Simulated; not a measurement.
Se IV, 31 electrons, occupied as [Ar] 3d8 4s2 4p1 4f2 (not the ground configuration).

Calculated with a radial shooting solver on a logarithmic mesh with Libxc functionals: scalar-relativistic Kohn-Sham, r2SCAN, spin-polarised, spherical densities, finite nucleus; open shells are filled with parallel spins first; meta-GGA in the generalised Kohn-Sham scheme; Fermi nuclear charge, rms radius 4.14 fm.

Energy parts (eV):
part                       energy
total                  -65875.086
kinetic                 67233.913
electron-nucleus      -156560.371
Hartree                 25767.226
exchange-correlation    -2315.854

Orbitals (lengths in bohr, moments of r in powers of bohr; <r^-3> diverges for s and p1/2):
\begin{tabular}{lrrrrrr}
orbital & occ. & eigenvalue (eV) & <r^-3> & <r^2> & <1/r> & <r^4> \\ \hline
1s up & 1 & -12624.41 & - & 0.002618 & 34.55 & 0.00001768 \\
1s down & 1 & -12624.25 & - & 0.002618 & 34.55 & 0.00001768 \\
2s up & 1 & -1709.387 & - & 0.04519 & 7.647 & 0.003539 \\
2s down & 1 & -1706.499 & - & 0.04510 & 7.655 & 0.003522 \\
2p up & 3 & -1511.817 & 1226 & 0.03587 & 7.472 & 0.002585 \\
2p down & 3 & -1509.569 & 1229 & 0.03577 & 7.479 & 0.002569 \\
3s up & 1 & -299.5605 & - & 0.3617 & 2.548 & 0.2052 \\
3s down & 1 & -295.2110 & - & 0.3637 & 2.537 & 0.2076 \\
3p up & 3 & -236.5827 & 184.9 & 0.3816 & 2.404 & 0.2419 \\
3p down & 3 & -232.1459 & 182.6 & 0.3844 & 2.392 & 0.2456 \\
3d up & 5 & -133.4524 & 22.42 & 0.4115 & 2.151 & 0.3444 \\
3d down & 3 & -128.6615 & 22.17 & 0.4179 & 2.139 & 0.3566 \\
4s up & 1 & -68.0083 & - & 2.453 & 0.9075 & 8.848 \\
4s down & 1 & -65.1121 & - & 2.467 & 0.9046 & 8.949 \\
4p up & 1 & -52.2129 & 25.34 & 3.023 & 0.8102 & 13.76 \\
4p down & 0 & -49.0190 & 25.76 & 2.970 & 0.8165 & 13.15 \\
4d up & 0 & -29.6704 & 2.242 & 5.096 & 0.6203 & 41.37 \\
4d down & 0 & -24.8225 & 2.689 & 4.413 & 0.6680 & 30.45 \\
5s up & 0 & -24.1874 & - & 11.76 & 0.4060 & 191.8 \\
5p up & 0 & -19.6866 & 5.936 & 14.92 & 0.3596 & 309.2 \\
4f up & 2 & -13.7328 & 0.07749 & 13.51 & 0.3427 & 293.7 \\
5f up & 0 & -7.4485 & 0.03829 & 50.65 & 0.2027 & 3738 \\
\end{tabular}

The highest occupied level is 4f up at -13.733 eV. The configuration is held as typed, so some empty levels lie below it. The spin density at the nucleus is -0.458 e/bohr^3 (1s -0.298, 2s -3.900, 3s 3.349, 4s 0.392). The electron density at the nucleus is 4.031e+04 e/bohr^3 (large components only).

Time and hardware: the run behind this took 0.18 s of wall time on one thread (processor not recorded).
